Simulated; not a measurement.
`C[SiH]1[O][AlH]1`. Charge 0, multiplicity 1.

Cartesian coordinates in Å:
```
C -1.442 -0.459 0.286
Si 0.318 0.102 0.535
O 1.448 -0.569 -0.520
Al 1.714 1.095 -0.968
H -2.114 0.108 0.936
H -1.769 -0.333 -0.747
H -1.530 -1.517 0.553
H 0.660 -0.097 1.974
H 2.715 1.668 -2.049
```

List the harmonic frequencies (cm⁻¹, unscaled) at PBE0-D4/def2-TZVP. (Estimate.)

Computed: 133, 162, 225, 401, 414, 475, 626, 666, 700, 735, 800, 873, 923, 1267, 1438, 1444, 1932, 2173, 3042, 3122, 3148.

Is this a minimum?

Yes, all 21 modes are real.

Give the ideal-gas thermochemistry at 298.15 K and 1 bar (rigid rotor, harmonic oscillator; point group C1, symmetry number 1).

Zero-point energy 147.7 kJ/mol; H(298) − E = 166.5 kJ/mol; entropy 321.6 J/(mol·K), of which translation 164.7, rotation 107.5, vibration 49.5; G(298) − E = 70.6 kJ/mol.

Wall times of runs on this molecule (9 atoms): PBE0-D4/def2-TZVP relaxation, 26 s; PBE0-D4/def2-TZVP vibrational analysis, 2.3 min. They ran on 2 threads of Arm Neoverse V1. The hosts were shared with other jobs. The program was a development build.
